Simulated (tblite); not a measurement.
Level: GFN2-xTB in tblite, geometry and Hessian alike; calculated harmonic values, unscaled, isolated species. This tight-binding method is rough: wavenumbers can miss measured ones by several per cent, in bad cases by 10 to 20. One conformer each. Thermal functions are those of the rigid rotor and harmonic oscillator, without mixing of conformers.

Question: Order these by their zero-point energy, highest first (kcal/mol).
A. `c1cc2cpccc2cc1`
B. `CC(C)(C)CP(C)(C)=O`
C. `C=C/C(=C/C(=O)F)OC`
D. `C=CCNC(=O)COC`
E. `CN(C)c1c(C)cccp1`

Answer: B (142.2), E (113.2), D (102.5), A (79.7), C (73.2).

```
            SMILES  atoms  mass (u)  symmetry number  modes under 300 cm⁻¹  ZPE (kcal/mol)  S translation (cal/(mol K))  S rotation  S vibration     S    Cp
CC(C)(C)CP(C)(C)=O     26    148.10                1                    12           142.2                         38.9        28.5         23.6  91.0  37.3
    Cc1cccpc1N(C)C     22    153.07                1                     8           113.2                         39.0        28.7         17.9  85.6  31.2
     C=CCNC(=O)COC     20    129.08                1                     8           102.5                         38.5        28.5         23.8  90.8  29.7
    c1ccc2cpccc2c1     17    146.03                1                     3            79.7                         38.9        28.4          8.5  75.8  22.4
C=C/C(=C/C(=O)F)OC     16    130.04                1                     8            73.2                         38.5        28.1         17.9  84.6  27.3
```

Entropies and Cp are for 200 K and 1 bar.

Cost: 4 of the runs behind this (GFN2-xTB harmonic vibrations; inputs of 16 to 22 atoms) needed 0.4 to 1.1 s of wall time each, on one thread of Arm Neoverse V1 or Arm Neoverse V2. The hosts were shared with other jobs, which can slow a run.
